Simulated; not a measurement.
Program: an electronic-structure code.

The input (input.yaml):

```yaml
crystal:
  periodic: [false, false, false]
  atoms:
    - { symbol: Ga, position_ang: [0.0, 0.0, 0.01962] }
    - { symbol: H, position_ang: [0.0, 0.0, 1.577991] }
    - { symbol: Cl, position_ang: [1.817765, 0.0, -1.133806] }
    - { symbol: Cl, position_ang: [-1.817765, 0.0, -1.133806] }
basis:
  gaussian: { orbitals: def2-SVP }
hamiltonian:
  xc: pbe
  dispersion: d4
md:
  timestep: 1.0
  n_steps: 25
  ensemble: langevin
  temperature: 2000.0
  initial_velocities: maxwell_boltzmann
  seed: 428532
  nose_hoover: { tau: 20.0, chain_length: 1 }
```

Launched with:

```bash
$ dft run input.yaml --threads 1 --pin off --max-ram 2048MiB --backend cpu --events-out ev --progress --plain --runs-dir out
```

**Question.** What does the program answer?

**Answer.** The input was rejected before any iteration.

```
Error: YAML parse error: error: line 16 column 13: unknown variant `langevin`, expected one of nve, nve_milne, nvt_langevin, nvt_nose_hoover, npt_langevin
  --> <input>:16:13
   |
14 |   timestep: 1.0
15 |   n_steps: 25
16 |   ensemble: langevin
   |             ^ unknown variant `langevin`, expected one of nve, nve_milne, nvt_langevin, nvt_nose_hoover, npt_langevin
17 |   temperature: 2000.0
18 |   initial_velocities: maxwell_boltzmann
```

The PBE-D4/def2-SVP dynamics run behind this (4 atoms in its input) lasted 0.02 s of wall time on one thread of Arm Neoverse V1. The host was shared, and the program was a development build.
